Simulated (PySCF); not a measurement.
Choosing a molecule for a target property.

Species are written as SMILES; each is one conformer at its optimised geometry, gas phase, non-relativistic unless stated. Electronic properties by PySCF.

Dipoles, sizes and rotational constants follow the conformer. The torsions of the flexible species, by atom-mapped SMILES:
- `[OH:1][Si@@:2]([SiH3:3])([SiH2:4][SiH3:5])[S:6][SiH3:7]`: O1–Si2–Si4–Si5 61°, O1–Si2–S6–Si7 -175°, H–O1–Si2–Si3 84°
- `[CH3:1][C:2](=[O:3])[O:4][CH2:5][CH:6]1[CH2:7][CH2:8][CH2:9]1`: C1–C2–O4–C5 -179°, C2–O4–C5–C6 99°, O4–C5–C6–C7 -77°
- `[CH3:1][O:2][SiH2:3][C:4]([O:5][CH3:6])=[C:7]([F:8])[F:9]`: C1–O2–Si3–C4 -61°, O2–Si3–C4–O5 40°, Si3–C4–O5–C6 180°
- `[CH2:1]=[C:2]([CH3:3])[CH2:4][O:5][C:6](=[O:7])[CH2:8][CH3:9]`: C1–C2–C4–O5 -119°, C2–C4–O5–C6 180°, C4–O5–C6–O7 1°, O5–C6–C8–C9 180°
- `[PH2:1][Si:2]([PH2:3])([Cl:4])[CH2:5][CH:6]1[CH2:7][CH2:8]1`: P1–Si2–C5–C6 38°, Si2–C5–C6–C7 153°, H–P1–Si2–P3 -53°, H–P1–Si2–P3 39°, H–P3–Si2–P1 32°, H–P3–Si2–P1 -61°

The conformers of `[SiH3]N1[SiH2]CN[SiH2][Si@H]1Cl` aren't listed.

(1) Wanted: HOMO–LUMO gap between 5.9 eV and 6.5 eV (PBE0/pcSseg-1) and HOMO energy above -7.4 eV (PBE0/pcSseg-1), at GFN2-xTB geometries. Which candidate meets both?
A. `CC(=O)OCC1CCC1`
B. `P[Si](P)(Cl)CC1CC1`
C. `[SiH3]N1[SiH2]CN[SiH2][Si@H]1Cl`
D. `CO[SiH2]C(OC)=C(F)F`
E. `O[Si@@]([SiH3])([SiH2][SiH3])S[SiH3]`
F. `C(C)C(=O)OCC(C)=C`

## Answers

(1) C. Computed values:
```
                             species  HOMO–LUMO gap  HOMO energy
O[Si@@]([SiH3])([SiH2][SiH3])S[SiH3]        5.75 eV     -7.05 eV
     [SiH3]N1[SiH2]CN[SiH2][Si@H]1Cl        6.00 eV     -6.82 eV
                  P[Si](P)(Cl)CC1CC1        6.91 eV     -7.16 eV
                 CO[SiH2]C(OC)=C(F)F        7.03 eV     -6.69 eV
                   C(C)C(=O)OCC(C)=C        7.70 eV     -7.54 eV
                      CC(=O)OCC1CCC1        8.32 eV     -7.89 eV
```

Run times: 6 timed runs behind this (PBE0/pcSseg-1 NMR shielding; inputs of 17 to 21 atoms) took 34 to 95 s of wall time each (median 48 s), on one thread of various Arm Neoverse and Intel Xeon processors. The hosts were shared with other jobs, which can slow a run.
